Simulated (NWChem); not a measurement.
# CHClFNOSi; SMILES F[Si@@]1(Cl)N=CO1

```xyz
7

F      1.8600    -0.1513     0.0074
Si     0.2827     0.0464     0.0551
Cl    -0.5955    -1.7848     0.0371
N     -0.3662     1.3036     1.1116
C     -0.6734     1.8578    -0.0082
O     -0.3015     1.1356    -1.1428
H     -1.1841     2.8043    -0.1855
```
Atoms are numbered in this order, from 1.

All runs: NWChem. Structure relaxed at the B3LYP/6-31G* (spherical d) level. GIAO values for the isolated, static molecule; σ is the absolute isotropic shielding, δ = σ(reference) − σ with the isolated reference molecule computed at the same levels (13C: tetramethylsilane, 19F: trichlorofluoromethane, 1H: tetramethylsilane, 15N: ammonia, 17O: water, 29Si: tetramethylsilane).

For level LDA (Slater exchange, VWN5)/pcSseg-1:

```
Item         Result
-----------  ------
δ Si2 (ppm)   -15.9
σ Cl3 (ppm)   832.0
δ N4 (ppm)    324.5
δ C5 (ppm)    187.6
δ O6 (ppm)    316.2
```

Task: What are these values for level PBE/pcSseg-1?

Result: 
- δ Si2 (ppm) = -21.2
- σ Cl3 (ppm) = 852.8
- δ N4 (ppm) = 307.3
- δ C5 (ppm) = 181.3
- δ O6 (ppm) = 299.8
